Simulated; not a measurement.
`Sc1ccc(C#Cc2ccc(C#Cc3ccccc3)cc2)cc1`. The state is a singlet with charge 0. Geometry r2SCAN-D4/def2-SVP; atoms count from 1.

```xyz
37

S    -9.4920    1.7232    1.6358
C    -7.7936    1.4012    1.2759
C    -7.2731    1.3816   -0.0296
C    -5.9231    1.1225   -0.2459
C    -5.0478    0.8746    0.8333
C    -3.6662    0.6154    0.6106
C    -2.4748    0.4041    0.4205
C    -1.0898    0.1614    0.2003
C    -0.6005   -1.1543    0.0387
C     0.7521   -1.3883   -0.1758
C     1.6702   -0.3161   -0.2370
C     3.0560   -0.5547   -0.4563
C     4.2483   -0.7589   -0.6457
C     5.6367   -0.9956   -0.8652
C     6.1616   -1.0268   -2.1757
C     7.5205   -1.2578   -2.3845
C     8.3784   -1.4611   -1.2985
C     7.8683   -1.4321    0.0038
C     6.5111   -1.2019    0.2243
C     1.1812    0.9997   -0.0753
C    -0.1712    1.2335    0.1388
C    -5.5821    0.8947    2.1407
C    -6.9304    1.1540    2.3590
H    -9.8920    1.8961    0.3575
H    -7.9276    1.5708   -0.8855
H    -5.5294    1.1104   -1.2654
H    -1.3020   -1.9911    0.0840
H     1.1199   -2.4100   -0.2996
H     5.4879   -0.8674   -3.0214
H     7.9138   -1.2793   -3.4051
H     9.4439   -1.6418   -1.4667
H     8.5346   -1.5901    0.8569
H     6.1085   -1.1783    1.2401
H     1.8829    1.8364   -0.1205
H    -0.5391    2.2551    0.2629
H    -4.9205    0.7047    2.9895
H    -7.3204    1.1661    3.3810
```

Single mean-field runs in def2-TZVP are fitted with def2-universal-jkfit.

Estimate the Mulliken populations of the heavy atoms from the PBE0/def2-TZVP orbitals of the program.


```tsv
atom	charge (e)
S1	-0.16
C2	0.20
C3	-0.23
C4	-0.19
C5	0.00
C6	0.13
C7	0.08
C8	0.00
C9	-0.18
C10	-0.18
C11	0.00
C12	0.09
C13	0.13
C14	0.01
C15	-0.19
C16	-0.14
C17	-0.09
C18	-0.14
C19	-0.19
C20	-0.18
C21	-0.18
C22	-0.18
C23	-0.20
```
Mulliken values depend strongly on the basis.

And the Mayer bond orders between heavy atoms (over 0.3)?

S1–C2 1.09 (1.77 Å); C2–C3 1.34 (1.41 Å); C2–C23 1.34 (1.41 Å); C3–C4 1.47 (1.39 Å); C4–C5 1.36 (1.41 Å); C5–C6 1.07 (1.42 Å); C5–C22 1.35 (1.41 Å); C6–C7 2.65 (1.22 Å); C7–C8 1.11 (1.42 Å); C8–C9 1.34 (1.41 Å); C8–C21 1.34 (1.41 Å); C9–C10 1.44 (1.39 Å); C10–C11 1.34 (1.41 Å); C11–C12 1.11 (1.42 Å); C11–C20 1.34 (1.41 Å); C12–C13 2.65 (1.22 Å); C13–C14 1.06 (1.43 Å); C14–C15 1.37 (1.41 Å); C14–C19 1.37 (1.41 Å); C15–C16 1.46 (1.39 Å); C16–C17 1.41 (1.40 Å); C17–C18 1.41 (1.40 Å); C18–C19 1.46 (1.39 Å); C20–C21 1.44 (1.39 Å); C22–C23 1.48 (1.39 Å).
